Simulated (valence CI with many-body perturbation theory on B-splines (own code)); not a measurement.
## Sg LXXIV: electric-dipole lines

Computed by valence CI with perturbative core correlation (CI+MBPT): five valence electrons over a frozen Dirac-Fock core [Ar] 3d10, a basis of 11 s, 11 p, 10 d, 8 f, 5 g, 2 h functions for each j, with the one-electron correlation potential Σ1 (screened to all orders), the two-electron term Σ2, the three-electron term Σ3, Breit, model QED; selected single and double excitations, second order for the rest, scaled by the run's own slope (own B-spline code, finite nucleus).

The last digits are not significant, and no measured levels were compared; by estimate large intervals hold to a few tenths of a per cent, small ones and those within an open d or f shell to about a per cent. Among the levels kept, up to 2200 cm⁻¹ of a level comes from second order outside the variational space, and about a tenth of that is noise between levels of different J, which matters for small intervals.

Lines 1 to 50 of 574 in falling wavelength, among levels below 15262 × 10³ cm⁻¹, chosen from the strongest by gf and those to the six lowest levels. Wavelengths and rates use the calculated energies. Electric multipoles are in the length gauge with retardation, E1 and E2 with the static RPA response of the core. Weak lines are less certain than strong ones. Lines between different terms over intervals too small for the method are left out, as are lines whose strength nearly cancels. Where a level lies close to another of its J and parity, the split of strength between their lines is uncertain. The highest levels of a list are the least certain.

Levels are named by their leading jj configuration (3d3/2^4 stands for four electrons in 3d with j = 3/2), which in mixed levels can hold well under half, so a name can repeat and another be missing. Letters in brackets count levels of one name in rising energy.

| λ vac (Å) | Upper | Lower | A (s⁻¹) | S (a.u.) with core polarisation | S without |
| --- | --- | --- | --- | --- | --- |
| 129.3 | (4s^2 4p1/2^2 5p1/2) J=1/2 | (4s^2 4p1/2^2 5s) J=1/2 | 3.86e+10 | 8.24e-02 | 8.36e-02 |
| 77.17 | (4s 4p1/2^2 4d3/2^2) J=5/2 | (4s^2 4p1/2 4d3/2^2) J=3/2 | 2.39e+10 | 3.25e-02 | 3.41e-02 |
| 75.13 | (4s 4p1/2^2 4d3/2 4f5/2) J=9/2 | (4s^2 4p1/2 4d3/2 4f5/2) J=7/2 [b] | 2.81e+10 | 5.89e-02 | 6.18e-02 |
| 73.35 | (4s 4p1/2^2 4p3/2 4d3/2) J=7/2 | (4s^2 4p1/2 4p3/2 4d3/2) J=5/2 [b] | 2.50e+10 | 3.90e-02 | 4.10e-02 |
| 72.40 | (4s 4p1/2^2 4d3/2 4f5/2) J=7/2 [b] | (4s^2 4p1/2 4d3/2 4f5/2) J=5/2 [b] | 3.19e+10 | 4.77e-02 | 5.01e-02 |
| 72.22 | (4s 4p1/2^2 4d3/2 4d5/2) J=9/2 | (4s^2 4p1/2 4p3/2 4f5/2) J=7/2 [b] | 2.58e+10 | 4.80e-02 | 5.04e-02 |
| 70.86 | (4s 4p1/2 4p3/2^2 4d3/2) J=9/2 | (4s^2 4p3/2^2 4d3/2) J=7/2 | 3.30e+10 | 5.80e-02 | 6.10e-02 |
| 69.00 | (4s 4p1/2^2 4p3/2 4f5/2) J=9/2 | (4s^2 4p1/2 4p3/2 4f5/2) J=7/2 [c] | 3.76e+10 | 6.10e-02 | 6.41e-02 |
| 68.22 | (4s 4p1/2^2 4p3/2 4d5/2) J=9/2 | (4s^2 4p1/2 4p3/2 4d5/2) J=9/2 | 2.74e+10 | 4.29e-02 | 4.51e-02 |
| 67.45 | (4s 4p1/2^2 4p3/2 4f7/2) J=11/2 | (4s^2 4p1/2 4p3/2 4f7/2) J=11/2 | 3.07e+10 | 5.58e-02 | 5.86e-02 |
| 66.90 | (4s 4p1/2^2 4p3/2 4d5/2) J=7/2 [a] | (4s^2 4p1/2 4p3/2 4d5/2) J=5/2 [b] | 2.36e+10 | 2.78e-02 | 2.93e-02 |
| 66.20 | (4s 4p1/2^2 4p3/2^2) J=5/2 | (4s^2 4p1/2 4p3/2^2) J=5/2 | 3.05e+10 | 2.62e-02 | 2.76e-02 |
| 66.14 | (4s 4p1/2^2 4p3/2 4f7/2) J=9/2 [a] | (4s^2 4p1/2 4p3/2 4f7/2) J=9/2 [b] | 2.51e+10 | 3.58e-02 | 3.76e-02 |
| 66.11 | (4s 4p1/2^2 4d5/2^2) J=9/2 | (4s^2 4p1/2 4d5/2^2) J=7/2 | 2.76e+10 | 3.94e-02 | 4.14e-02 |
| 65.66 | (4s 4p1/2^2 4p3/2 4f7/2) J=9/2 [a] | (4s^2 4p1/2 4p3/2 4f7/2) J=7/2 [b] | 2.59e+10 | 3.61e-02 | 3.79e-02 |
| 65.51 | (4s^2 4p1/2 4d3/2 4f7/2) J=9/2 [a] | (4s^2 4p1/2 4d5/2^2) J=7/2 | 2.50e+10 | 3.47e-02 | 3.64e-02 |
| 65.30 | (4s 4p1/2^2 4d3/2^2) J=3/2 | (4s^2 4p1/2 4d3/2^2) J=5/2 | 6.31e+10 | 3.47e-02 | 3.65e-02 |
| 65.01 | (4s 4p1/2^2 4p3/2 4f7/2) J=11/2 | (4s^2 4p1/2 4p3/2 4f7/2) J=9/2 [a] | 5.77e+10 | 9.39e-02 | 9.84e-02 |
| 64.95 | (4s 4p1/2^2 4p3/2 4f5/2) J=9/2 | (4s^2 4p1/2 4p3/2 4f5/2) J=9/2 | 3.63e+10 | 4.91e-02 | 5.15e-02 |
| 64.85 | (4s 4p1/2^2 4d5/2^2) J=5/2 | (4s^2 4p1/2 4d5/2^2) J=5/2 | 3.77e+10 | 3.04e-02 | 3.19e-02 |
| 64.74 | (4s 4p1/2^2 4p3/2 4d5/2) J=9/2 | (4s^2 4p1/2 4p3/2 4d5/2) J=7/2 [a] | 4.93e+10 | 6.61e-02 | 6.94e-02 |
| 64.47 | (4s 4p1/2^2 4p3/2 4d5/2) J=5/2 [a] | (4s^2 4p1/2 4p3/2 4d5/2) J=5/2 [a] | 3.85e+10 | 3.06e-02 | 3.21e-02 |
| 64.46 | (4s 4p1/2^2 4p3/2 4f7/2) J=7/2 [a] | (4s^2 4p1/2 4p3/2 4f7/2) J=5/2 [a] | 4.34e+10 | 4.59e-02 | 4.81e-02 |
| 64.33 | (4s 4p1/2^2 4d5/2^2) J=5/2 | (4s^2 4p1/2 4d5/2^2) J=3/2 | 4.53e+10 | 3.57e-02 | 3.75e-02 |
| 64.22 | (4s 4p1/2^2 4p3/2 4f7/2) J=7/2 [a] | (4s^2 4p1/2 4p3/2 4f7/2) J=7/2 [a] | 2.80e+10 | 2.93e-02 | 3.08e-02 |
| 64.12 | (4s 4p1/2^2 4p3/2 4f7/2) J=9/2 [a] | (4s^2 4p1/2 4p3/2 4f7/2) J=7/2 [a] | 2.83e+10 | 3.69e-02 | 3.87e-02 |
| 63.98 | (4s 4p1/2^2 4d3/2 4d5/2) J=7/2 [a] | (4s^2 4p1/2 4d3/2 4d5/2) J=7/2 | 3.86e+10 | 3.99e-02 | 4.19e-02 |
| 63.95 | (4s 4p1/2^2 4p3/2 4d3/2) J=5/2 [a] | (4s^2 4p1/2 4p3/2 4d3/2) J=5/2 [a] | 3.87e+10 | 3.00e-02 | 3.15e-02 |
| 63.94 | (4s 4p1/2^2 4p3/2 4f5/2) J=7/2 [a] | (4s^2 4p1/2 4p3/2 4f5/2) J=7/2 [a] | 3.16e+10 | 3.27e-02 | 3.43e-02 |
| 63.94 | (4s 4p1/2^2 4p3/2 4f7/2) J=3/2 | (4s^2 4p1/2 4p3/2 4f7/2) J=5/2 [b] | 6.74e+10 | 3.48e-02 | 3.65e-02 |
| 63.91 | (4s 4p1/2^2 4p3/2 4d3/2) J=7/2 | (4s^2 4p1/2 4p3/2 4d3/2) J=7/2 | 4.02e+10 | 4.15e-02 | 4.35e-02 |
| 63.91 | (4s 4p1/2^2 4p3/2 4f5/2) J=7/2 [a] | (4s^2 4p1/2 4p3/2 4f5/2) J=5/2 [a] | 2.49e+10 | 2.57e-02 | 2.69e-02 |
| 63.81 | (4s 4p1/2 4p3/2^3) J=5/2 | (4s^2 4p3/2^3) J=3/2 | 3.97e+10 | 3.05e-02 | 3.21e-02 |
| 63.64 | (4s 4p1/2^2 4p3/2^2) J=5/2 | (4s^2 4p1/2 4p3/2^2) J=3/2 | 4.41e+10 | 3.36e-02 | 3.53e-02 |
| 63.42 | (4s 4p1/2^2 4p3/2 4f5/2) J=5/2 [a] | (4s^2 4p1/2 4p3/2 4f5/2) J=7/2 [a] | 3.43e+10 | 2.59e-02 | 2.72e-02 |
| 63.41 | (4s 4p1/2^2 4p3/2 4d5/2) J=5/2 [a] | (4s^2 4p1/2 4p3/2 4d5/2) J=3/2 [a] | 4.90e+10 | 3.70e-02 | 3.89e-02 |
| 63.33 | (4s 4p1/2^2 4d3/2 4d5/2) J=9/2 | (4s^2 4p1/2 4d3/2 4d5/2) J=9/2 | 4.16e+10 | 5.21e-02 | 5.47e-02 |
| 63.33 | (4s 4p1/2^2 4d5/2^2) J=1/2 | (4s^2 4p1/2 4d5/2^2) J=1/2 | 1.02e+11 | 2.55e-02 | 2.68e-02 |
| 63.26 | (4s 4p1/2^2 4d3/2 4f5/2) J=7/2 [a] | (4s^2 4p1/2 4d3/2 4f5/2) J=9/2 | 6.83e+10 | 6.82e-02 | 7.16e-02 |
| 62.60 | (4s 4p1/2^2 4p3/2 4f5/2) J=7/2 [b] | (4s^2 4p1/2 4p3/2 4f5/2) J=7/2 [c] | 2.61e+10 | 2.53e-02 | 2.65e-02 |
| 62.32 | (4s 4p1/2 4p3/2^2 4d3/2) J=5/2 [c] | (4s^2 4p3/2^2 4d3/2) J=5/2 | 3.46e+10 | 2.48e-02 | 2.60e-02 |
| 62.26 | (4s 4p1/2^2 4d3/2^2) J=5/2 | (4s^2 4p1/2 4d3/2^2) J=5/2 | 5.68e+10 | 4.06e-02 | 4.26e-02 |
| 62.15 | (4s 4p1/2^2 4d3/2 4f5/2) J=5/2 [b] | (4s^2 4p1/2 4d3/2 4f5/2) J=7/2 [a] | 4.26e+10 | 3.03e-02 | 3.17e-02 |
| 61.87 | (4s 4p1/2^2 4p3/2^2) J=1/2 | (4s^2 4p1/2 4p3/2^2) J=1/2 | 9.91e+10 | 2.32e-02 | 2.43e-02 |
| 61.64 | (4s 4p1/2 4p3/2^2 4d3/2) J=7/2 [c] | (4s^2 4p3/2^2 4d3/2) J=7/2 | 4.52e+10 | 4.18e-02 | 4.39e-02 |
| 61.58 | (4s 4p1/2^2 4p3/2 4d5/2) J=3/2 [b] | (4s^2 4p1/2 4p3/2 4d5/2) J=3/2 [b] | 5.76e+10 | 2.66e-02 | 2.79e-02 |
| 61.39 | (4s 4p1/2^2 4d5/2^2) J=3/2 | (4s^2 4p1/2 4d5/2^2) J=5/2 | 9.03e+10 | 4.12e-02 | 4.33e-02 |
| 61.15 | (4s 4p1/2^2 4p3/2 4d5/2) J=3/2 [a] | (4s^2 4p1/2 4p3/2 4d5/2) J=5/2 [a] | 7.36e+10 | 3.32e-02 | 3.49e-02 |
| 60.64 | (4s 4p1/2^2 4d3/2 4f5/2) J=7/2 [b] | (4s^2 4p1/2 4d3/2 4f5/2) J=7/2 [a] | 4.33e+10 | 3.81e-02 | 4.00e-02 |
| 60.51 | (4s 4p1/2^2 4p3/2 4f7/2) J=5/2 [b] | (4s^2 4p1/2 4p3/2 4f7/2) J=3/2 | 7.00e+10 | 4.59e-02 | 4.81e-02 |

Time and hardware: the run behind this took 5.1 min (wall time) on one thread of Arm Neoverse V1. The host was shared with other jobs.
